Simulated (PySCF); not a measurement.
## What settings do to a single point of ThO2

The sound run of ThO2 (singlet) uses PySCF 2.14.0, RKS PBE0, Th Stuttgart RSC 1997 with ECP60, O def2-SVP; non-relativistic Hamiltonian with scalar-relativistic core potentials where named; density fitting; no spin-orbit coupling, grid (50, 194), threshold 1e-8 Eh and 55 cycles, at the relaxed geometry:

```xyz
3

Th    0.0276    0.4884    0.0000
O    -0.0270   -0.4766    1.6231
O    -0.0270   -0.4766   -1.6231
```

There Th1 has a Mulliken charge of 1.00 e and the dipole about the centre of mass is 6.78 D. Each run below changes one thing and starts from free metal ions and neutral atoms unless it says otherwise; with 55 cycles, smearing, a level shift and second-order steps follow where DIIS fails, and their cycles count. Energy shifts count from the sound run. On f atoms grids over 110 angular points are at least (60, 302).

```csv
change,outcome,cycles,energy shift (eV),largest force component (eV/Å),charge on Th1 (e),dipole about the centre of mass (D)
threshold 0.0001,converged,8,0.0004,0.04,1.01,6.81
cycle limit 5,not converged,5,–,–,–,–
"grid (99, 590)",converged,12,0.0005,0.01,1.00,6.78
"O2 put 0.8 Å from Th1, limit 73 cycles",converged,15,246.55,1048.16,0.63,3.93
```

(1) How does the run with this change end: all coordinates × 0.94?

Unsound on purpose, so not properties of the compound: O2 put 0.8 Å from Th1, limit 73 cycles.

Forces carry noise of the integration grid, about 0.01 to 0.03 eV/Å.

Answers

(1) outcome converged, cycles 11, energy shift (eV) 0.60, largest force component (eV/Å) 5.90, charge on Th1 (e) 0.94, dipole about the centre of mass (D) 5.63.

Run times: 8 timed runs behind this (inputs of 3 atoms; 1 unconverged or failed) lasted 1 to 52 s of wall time each (median 7.8 s), on 2 threads of Intel Xeon Platinum 8375C (Ice Lake). The hosts were shared, so the times are rough.
